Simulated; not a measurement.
All-electron atom: the iron ion Fe2+ in [Ar] 3d6.

All-electron calculation, Dirac Kohn-Sham, PBEsol, spin-unpolarised, spherical densities, point nucleus; open shells are shared between the two j in proportion to 2j + 1. Program: a radial shooting solver on a logarithmic mesh with Libxc functionals.

Energy parts (eV):
total: -34568.655
kinetic: 35045.823
electron-nucleus: -82333.291
Hartree: 14187.988
exchange-correlation: -1469.176

Orbitals (lengths in bohr, moments of r in powers of bohr; r(max) is where P^2 peaks; r(90%) holds 90 % of the orbital's charge):
| orbital | occ. | eigenvalue (eV) | r(max) | r(90%) | <1/r> | small-component weight |
|---|---|---|---|---|---|---|
| 1s1/2 | 2 | -7008.787 | 0.03829 | 0.104 | 25.96 | 8.73e-03 |
| 2s1/2 | 2 | -836.7219 | 0.2226 | 0.414 | 5.576 | 1.60e-03 |
| 2p1/2 | 2 | -724.2708 | 0.1781 | 0.383 | 5.524 | 1.59e-03 |
| 2p3/2 | 4 | -711.8055 | 0.1806 | 0.388 | 5.425 | 1.56e-03 |
| 3s1/2 | 2 | -112.1496 | 0.7015 | 1.22 | 1.748 | 3.48e-04 |
| 3p1/2 | 2 | -79.3666 | 0.7092 | 1.32 | 1.620 | 3.08e-04 |
| 3p3/2 | 4 | -77.8274 | 0.7165 | 1.33 | 1.597 | 3.02e-04 |
| 3d3/2 | 2.4 | -25.7788 | 0.7095 | 1.86 | 1.241 | 1.96e-04 |
| 3d5/2 | 3.6 | -25.6207 | 0.7121 | 1.86 | 1.235 | 1.95e-04 |
| 4s1/2 | 0 | -19.9913 | 2.166 | 3.68 | 0.5237 | 4.78e-05 |
| 4p1/2 | 0 | -14.1572 | 2.565 | 4.43 | 0.4341 | 3.46e-05 |
| 4p3/2 | 0 | -14.0356 | 2.589 | 4.46 | 0.4303 | 3.42e-05 |

The highest occupied level is 3d5/2 at -25.621 eV. The density falls to 0.001 e/bohr^3 at r = 3.05 bohr.

The run behind this needed 0.1 s of wall time on one thread (processor not recorded).
